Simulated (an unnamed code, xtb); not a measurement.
One start relaxed at several levels (xtb for GFN2-xTB, else the unnamed code in def2-TZVP; the unnamed code runs restricted): C2H11NSi2 (intended: SMILES C[C@@H]([SiH3])N[SiH3]), positions of C1 and N4 exchanged.

```xyz
16

C      0.0432     1.1516    -0.0854
C      0.4972    -0.2216     0.1842
Si    -0.9473    -1.4159     0.4554
N      1.3894    -0.2158     1.4232
Si    -0.4521     1.3831    -1.8033
H      0.8232     0.1381     2.3118
H      1.7810    -1.2362     1.6238
H      2.2542     0.4621     1.2603
H      1.1113    -0.6057    -0.6610
H     -1.7908    -0.9246     1.5550
H     -1.7510    -1.5276    -0.7698
H     -0.4217    -2.7448     0.8017
H     -0.7705     1.3907     0.5271
H     -1.6691     0.6093    -2.0872
H     -0.7298     2.8074    -2.0390
H      0.6326     0.9498    -2.6969
```
Charge 0, spin multiplicity 1.

Bonds are judged by distance (1.2 times the sum of covalent radii, 1.32 for bridging hydrogen, 1.5 where pieces are held stiffly; atoms across a flat four-ring of two O, N, S or halogen bridges, and doubly bridged s-block atoms, are not joined).

```
level                      first stationary point  lowering from it (kcal/mol)                                                              final structure  point group  C–C bonds (Å)  C–Si bonds (Å)   C–H bonds (Å)  lowest mode (cm⁻¹)  rough cost (core-s, shared machine)
------------  -----------------------------------  ---------------------------  ---------------------------------------------------------------------------  -----------  -------------  --------------  --------------  ------------------  -----------------------------------
GFN2-xTB      minimum of the loosely bound pieces                          0.0  complex of C2H8Si2 + H3N (closest contact N···H 2.8 Å), N.[SiH3]/C=C/[SiH3]           C1          1.331  1.878 to 1.884  1.085 to 1.086                  43                                    -
PBE           minimum of the loosely bound pieces                          0.0  complex of C2H8Si2 + H3N (closest contact N···H 3.1 Å), N.[SiH3]/C=C/[SiH3]           C1          1.348  1.871 to 1.879  1.099 to 1.100                  26                                 1000
B3LYP (VWN5)  minimum of the loosely bound pieces                          0.0                                                                          ___           C1            ___             ___             ___                  22                                 2000
```

Question: Estimate the withheld B3LYP (VWN5) entries.

Answer: 
- B3LYP (VWN5), final structure: complex of C2H8Si2 + H3N (closest contact H···H 3.2 Å), N.[SiH3]/C=C/[SiH3]
- B3LYP (VWN5), C–C bonds (Å): 1.339
- B3LYP (VWN5), C–Si bonds (Å): 1.868 to 1.873
- B3LYP (VWN5), C–H bonds (Å): 1.090 to 1.091

Distances between the pieces and their soft modes are only loosely converged.
GFN2-xTB: Another start of this set ends 55.6 kcal/mol lower at this level (the intended structure, SMILES C[C@@H]([SiH3])N[SiH3]; C1).
PBE: Another start of this set ends 21.7 kcal/mol lower at this level (the intended structure, SMILES C[C@@H]([SiH3])N[SiH3]; C1).
B3LYP (VWN5): Another start of this set ends 19.9 kcal/mol lower at this level (the intended structure, SMILES C[C@@H]([SiH3])N[SiH3]; C1).
